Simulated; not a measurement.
Reactions of C2H10GeSi, SMILES `C[CH]([SiH3])[GeH3]`.

Program: an electronic-structure code. Geometries: PBE0-D4/def2-TZVP. ΔE: electronic, gas phase. CCSD(T)/CBS adds triple-zeta CCSD(T) − MP2 to the extrapolated MP2 energy (def2 sets, frozen cores). This one scheme is used for every species. Elements past krypton have def2 core potentials. For As, Br, Ge, I, Te outer-core shells are correlated without core-valence functions, which leaves a few kJ/mol of doubt a bond. Scalar relativity is left out up to krypton. One conformer a species, not always the lowest.

```
                                                                                 reaction  CCSD/CBS(def2) (eV)
                        `C[CH]([SiH3])[GeH3]` + `BCOCO` → `OCOC[SiH3]` + `B[CH](C)[GeH3]`                 0.04
                                             `C[CH]([SiH3])[GeH3]` → `C[SiH2][CH2][GeH3]`                -0.58
                                        `C[CH]([SiH3])[GeH3]` + HI → `CC([SiH3])I` + GeH₄                 0.24
                                             `C[CH]([SiH3])[GeH3]` → `[SiH3]C[CH2][GeH3]`                 0.07
`C[CH]([SiH3])[GeH3]` + `CN[CH2][AlH][NH2]` → `CN[CH2][GeH3]` + `C[CH]([SiH3])[AlH][NH2]`                -0.07
                             `C[CH]([SiH3])[GeH3]` + `CCl` → `Cl[CH2][GeH3]` + `CC[SiH3]`                 0.11
                    `C[CH]([SiH3])[GeH3]` + `ClC[TeH]` → `[SiH3][Te]CCl` + `C[CH2][GeH3]`                -0.63
                                   `C[CH]([SiH3])[GeH3]` + HBr → `C[CH]([GeH3])Br` + SiH₄                 0.47
      `C[CH]([SiH3])[GeH3]` + `FB[SiH2][SiH3]` → `[SiH3][SiH2][BH][GeH3]` + `CC(F)[SiH3]`                 2.24
        `C[CH]([SiH3])[GeH3]` + `C1[SiH2][AsH]1` → `[SiH3][As]1C[SiH2]1` + `C[CH2][GeH3]`                -0.42
```

(1) Give the CCSD(T)/CBS values in the same order. (An estimate is asked.)

Largest T1 diagnostic: 0.015, for `FB[SiH2][SiH3]`.

Results:

(1) Computed: 0.01, -0.57, 0.22, 0.08, -0.07, 0.12, -0.62, 0.47, 2.24, -0.43 eV.

Wall times of runs on species here (2 to 15 atoms): PBE0-D4/def2-TZVP relaxation (26 runs), 2 to 93 s each on 2 to 4 threads, plus one NVIDIA H100 GPU for 4 of the runs; PBE0-D4/def2-TZVP vibrational analysis (14 runs), 3.5 s to 3.2 min each on 2 to 4 threads. They ran on various AMD EPYC and Arm Neoverse processors (where recorded). Some hosts and some GPUs were shared, and the program was a development build.
